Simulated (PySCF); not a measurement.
Isomers of C5H10OSi. Level of theory: TDDFT PBE0/def2-SVPD, vertical, gas phase, core orbitals frozen in the response in PySCF 2.14.0, density-fitted response routines. Geometries: GFN2-xTB; one conformer of each isolated species. Triplets are in the Tamm–Dancoff approximation.

Problem. Rank by computed S1–T1 gap, highest first.
A. `C=CCO[C@@H]1C[SiH2]1`
B. `C=CO/C([SiH3])=C/C`
C. `C(C(O[SiH3])=C)C=C`
D. `CC1=CC[Si@]1(C)O`

Solution. D (1.78 eV), B (1.64 eV), C (1.42 eV), A (0.90 eV).

```
              SMILES  S1−T1 (eV)  S1 (eV)  T1 (eV)    S1 mainly    T1 mainly  f(S1)
    CC1=CC[Si@]1(C)O        1.78     6.01     4.23  H-1→L (82%)    H→L (66%)  0.002
  C=CO/C([SiH3])=C/C        1.64     5.41     3.77    H→L (96%)    H→L (83%)  0.231
    C=CCC(=C)O[SiH3]        1.42     5.58     4.16    H→L (92%)    H→L (47%)  0.050
C=CCO[C@@H]1C[SiH2]1        0.90     5.34     4.44    H→L (95%)  H→L+1 (73%)  0.003
```

H and L stand for HOMO and LUMO. For `CC1=CC[Si@]1(C)O` and `C=CCO[C@@H]1C[SiH2]1` the leading configurations of S1 and T1 differ. Singlets come from full response and triplets from the Tamm–Dancoff approximation.

Timing: 4 timed runs behind this (TDDFT PBE0/def2-SVPD; inputs of 17 atoms) needed 41 to 85 s of wall time each, on one thread of Arm Neoverse N1 or Arm Neoverse V1 (where recorded). Some hosts were shared, so the times are rough.
